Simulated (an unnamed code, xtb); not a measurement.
GeH3NOSi: which of two structures lies lower

Structure a: a singlet given by its coordinates. Structure b: a singlet given by its coordinates. Both are isolated molecules in the gas phase, relaxed with B3LYP-D3(BJ)/def2-SVP.

a (Å):

```csv
atom,x (Å),y (Å),z (Å)
Ge,-1.9648,0.2907,-0.6843
N,-1.2492,-1.4447,-0.7943
O,1.6194,-1.1064,-1.1807
Si,0.3693,-1.9773,-1.0183
H,-1.9399,-2.1919,-0.7060
H,0.3672,-3.4641,-1.0303
H,-0.5352,0.9733,-0.8743
```

Close contacts (Å): Ge1–N2 1.88, N2–Si4 1.72, O3–Si4 1.53, Ge1–H7 1.60, N2–H5 1.02, Si4–H6 1.49.

b (Å):

```xyz
7

Ge   -0.0687    0.3201   -0.3464
N    -0.5786   -1.0903   -1.8794
O    -0.7351   -1.3840    0.6368
Si   -1.0626   -2.1401   -0.7253
H    -0.5865   -1.0412   -2.8911
H    -1.7391   -3.4534   -0.8056
H     1.4627   -0.1787   -0.2999
```

Close contacts (Å): Ge1–N2 2.14, Ge1–O3 2.08, N2–Si4 1.63, O3–Si4 1.59, Ge1–H7 1.61, N2–H5 1.01, Si4–H6 1.48.

Q: Estimate E(b) − E(a) at the level CCSD(T)/def2-TZVP.

A: Calculated at CCSD(T)/def2-TZVP: E(b) − E(a) = −3.0 kcal/mol, so structure b lies lower.

How the difference moves with the method:

| level | geometry | E(b) − E(a) (kcal/mol) | departure from the last row (kcal/mol) | job, with rough time for the two |
| --- | --- | --- | --- | --- |
| B3LYP-D3(BJ)/def2-SVP | B3LYP-D3(BJ)/def2-SVP | −1.4 | +1.7 | optimisation, 45 s |
| HF/def2-TZVP | B3LYP-D3(BJ)/def2-SVP | 0.0 | +3.1 | part of the CCSD(T) run |
| MP2/def2-TZVP | B3LYP-D3(BJ)/def2-SVP | −3.2 | −0.2 | part of the CCSD(T) run |
| CCSD(T)/def2-TZVP | B3LYP-D3(BJ)/def2-SVP | −3.0 |  | single point, 2.2 min |

HF/def2-TZVP finds them nearly level. The largest departure from CCSD(T)/def2-TZVP is that of HF/def2-TZVP, 3.1 kcal/mol. Levels run at GFN2-xTB geometries aren't shown.

With harmonic frequencies from B3LYP-D3(BJ)/def2-SVP (ideal gas, rigid rotor, one conformer each, 400 K, 1 atm): the zero-point term adds −0.4 kcal/mol; ΔH is −3.6 and ΔG −2.3 kcal/mol.

The correlated steps freeze 16 core orbitals; the filled d shell of Ge is correlated, in a basis made for valence electrons. Mirror images aren't counted in ΔG. Programs: unnamed code; the last row on 2 threads of AMD EPYC 7R43 64-Core Processor (Zen 3) on a shared host.
